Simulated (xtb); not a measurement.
xtb input (GFN2-xTB):

```bash
xtb mol.xyz --gfn 2 --sp --chrg 0 --uhf 1
```
mol.xyz:
```
2

K     -0.00000000    -0.00000000    -1.30365535
S      0.00000000     0.00000000     1.54809072
```

Output:

```
           -------------------------------------------------
          |                Calculation Setup                |
           -------------------------------------------------

           -------------------------------------------------
          |                 G F N 2 - x T B                 |
           -------------------------------------------------

        Reference                      10.1021/acs.jctc.8b01176
      * Hamiltonian:
        H0-scaling (s, p, d)           1.850000    2.230000    2.230000
        zeta-weighting                 0.500000
      * Dispersion:
        s8                             2.700000
        a1                             0.520000
        a2                             5.000000
        s9                             5.000000
      * Repulsion:
        kExp                           1.500000    1.000000
        rExp                           1.000000
      * Coulomb:
        alpha                          2.000000
        third order                    shell-resolved
        anisotropic                    true
        a3                             3.000000
        a5                             4.000000
        cn-shift                       1.200000
        cn-exp                         4.000000
        max-rad                        5.000000

          ...................................................
          :                      SETUP                      :
          :.................................................:
          :  # basis functions                  14          :
          :  # atomic orbitals                  13          :
          :  # shells                            5          :
          :  # electrons                         7          :
          :  max. iterations                   250          :
          :  Hamiltonian                  GFN2-xTB          :
          :  restarted?                      false          :
          :  GBSA solvation                  false          :
          :  PC potential                    false          :
          :  electronic temp.          300.0000000     K    :
          :  accuracy                    1.0000000          :
          :  -> integral cutoff          0.2500000E+02      :
          :  -> integral neglect         0.1000000E-07      :
          :  -> SCF convergence          0.1000000E-05 Eh   :
          :  -> wf. convergence          0.1000000E-03 e    :
          :  Broyden damping             0.4000000          :
          :  net charge                          0          :
          :  unpaired electrons                  1          :
          ...................................................

 iter      E             dE          RMSdq      gap      omega  full diag
   1     -2.9725252 -0.297253E+01  0.240E+01    0.21       0.0  T
   2     -3.3650219 -0.392497E+00  0.195E+01    6.59       1.0  T
   3     -3.3764146 -0.113927E-01  0.134E+01    4.70       1.0  T
   4     -3.4213999 -0.449853E-01  0.528E+00    1.82       1.0  T
   5     -3.4277628 -0.636295E-02  0.389E+00    1.63       1.0  T
   6     -3.3420173  0.857455E-01  0.103E+01    0.83       1.0  T
   7     -3.4233716 -0.813542E-01  0.310E+00    1.81       1.0  T
   8     -3.4267532 -0.338162E-02  0.255E+00    1.70       1.0  T
   9     -3.4301875 -0.343427E-02  0.234E+00    1.57       1.0  T
  10     -3.4314075 -0.122000E-02  0.187E+00    1.53       1.0  T
  11     -3.4307243  0.683184E-03  0.172E+00    1.57       1.0  T
  12     -3.4328117 -0.208746E-02  0.113E+00    1.48       1.0  T
  13     -3.4339766 -0.116487E-02  0.782E-02    1.36       1.0  T
  14     -3.4339752  0.137749E-05  0.731E-02    1.36       1.0  T
  15     -3.4339827 -0.746527E-05  0.242E-02    1.37       2.9  T
  16     -3.4339833 -0.654253E-06  0.130E-02    1.37       5.4  T
  17     -3.4339834 -0.490565E-07  0.113E-02    1.37       6.3  T
  18     -3.4339834 -0.565704E-07  0.835E-03    1.37       8.5  T
  19     -3.4339835 -0.563477E-07  0.995E-04    1.37      71.0  T
  20     -3.4339835 -0.144189E-08  0.745E-05    1.37     949.6  T

   *** convergence criteria satisfied after 20 iterations ***

         #    Occupation            Energy/Eh            Energy/eV
      -------------------------------------------------------------
         1        2.0000           -0.6419436             -17.4682
         2        1.9861           -0.3314197              -9.0184
         3        1.5070           -0.3273998              -8.9090
         4        1.5070           -0.3273998              -8.9090 (HOMO)
         5                         -0.2770998              -7.5403 (LUMO)
         6                         -0.1102505              -3.0001
         7                         -0.1102505              -3.0001
         8                          0.0385501               1.0490
         9                          0.0492008               1.3388
       ...                                ...                  ...
        13                          0.0544970               1.4829
      -------------------------------------------------------------
                  HL-Gap            0.0503000 Eh            1.3687 eV
             Fermi-level           -0.3146517 Eh           -8.5621 eV

 SCC (total)                   0 d,  0 h,  0 min,  0.001 sec
 SCC setup                      ...        0 min,  0.000 sec (  3.997%)
 Dispersion                     ...        0 min,  0.000 sec (  1.403%)
 classical contributions        ...        0 min,  0.000 sec (  0.654%)
 integral evaluation            ...        0 min,  0.000 sec ( 12.958%)
 iterations                     ...        0 min,  0.001 sec ( 67.510%)
 molecular gradient             ...        0 min,  0.000 sec ( 10.743%)
 printout                       ...        0 min,  0.000 sec (  2.232%)

         :::::::::::::::::::::::::::::::::::::::::::::::::::::
         ::                     SUMMARY                     ::
         :::::::::::::::::::::::::::::::::::::::::::::::::::::
         :: total energy              -3.431964092386 Eh    ::
         :: gradient norm              0.000220881130 Eh/a0 ::
         :: HOMO-LUMO gap              1.368733999088 eV    ::
         ::.................................................::
         :: SCC energy                -3.433983500743 Eh    ::
         :: -> isotropic ES            0.058865313741 Eh    ::
         :: -> anisotropic ES         -0.001663050820 Eh    ::
         :: -> anisotropic XC          0.000360695275 Eh    ::
         :: -> dispersion             -0.000497911085 Eh    ::
         :: repulsion energy           0.002019408358 Eh    ::
         :: add. restraining           0.000000000000 Eh    ::
         :: total charge               0.000000000005 e     ::
         :::::::::::::::::::::::::::::::::::::::::::::::::::::

           -------------------------------------------------
          |                Property Printout                |
           -------------------------------------------------

    * Orbital Energies and Occupations

         #    Occupation            Energy/Eh            Energy/eV
      -------------------------------------------------------------
         1        2.0000           -0.6419436             -17.4682
         2        1.9861           -0.3314197              -9.0184
         3        1.5070           -0.3273998              -8.9090
         4        1.5070           -0.3273998              -8.9090 (HOMO)
         5                         -0.2770998              -7.5403 (LUMO)
         6                         -0.1102505              -3.0001
         7                         -0.1102505              -3.0001
         8                          0.0385501               1.0490
         9                          0.0492008               1.3388
Note: The following floating-point exceptions are signalling: IEEE_UNDERFLOW_FLAG IEEE_DENORMAL
normal termination of xtb
        10                          0.0492008               1.3388
        11                          0.0528190               1.4373
        12                          0.0528190               1.4373
        13                          0.0544970               1.4829
      -------------------------------------------------------------
                  HL-Gap            0.0503000 Eh            1.3687 eV
             Fermi-level           -0.3146517 Eh           -8.5621 eV

     #   Z          covCN         q      C6AA      α(0)
     1  19 K        0.739     0.579   213.143    51.565
     2  16 S        0.739    -0.579   165.097    21.733

 Mol. C6AA /au·bohr⁶  :        681.550154
 Mol. C8AA /au·bohr⁸  :      78117.792798
 Mol. α(0) /au        :         73.297565

Wiberg/Mayer (AO) data.
largest (>0.10) Wiberg bond orders for each atom

 ---------------------------------------------------------------------------
     #   Z sym  total        # sym  WBO       # sym  WBO       # sym  WBO
 ---------------------------------------------------------------------------
     1  19 K    0.686 --     2 S    0.686
     2  16 S    0.686 --     1 K    0.686
 ---------------------------------------------------------------------------

Topologies differ in total number of bonds
Writing topology from bond orders to xtbtopo.mol

molecular dipole:
                 x           y           z       tot (Debye)
 q only:        0.000       0.000      -3.119
   full:       -0.000      -0.000      -2.972       7.555
molecular quadrupole (traceless):
                xx          xy          yy          xz          yz          zz
 q only:        0.720       0.000       0.720       0.000       0.000      -1.441
  q+dip:        0.755       0.000       0.755       0.000       0.000      -1.510
   full:        0.648      -0.000       0.648       0.000       0.000      -1.296

           -------------------------------------------------
          | TOTAL ENERGY               -3.431964092386 Eh   |
          | GRADIENT NORM               0.000220881130 Eh/α |
          | HOMO-LUMO GAP               1.368733999088 eV   |
           -------------------------------------------------

------------------------------------------------------------------------
------------------------------------------------------------------------
 total:
 SCF:
```
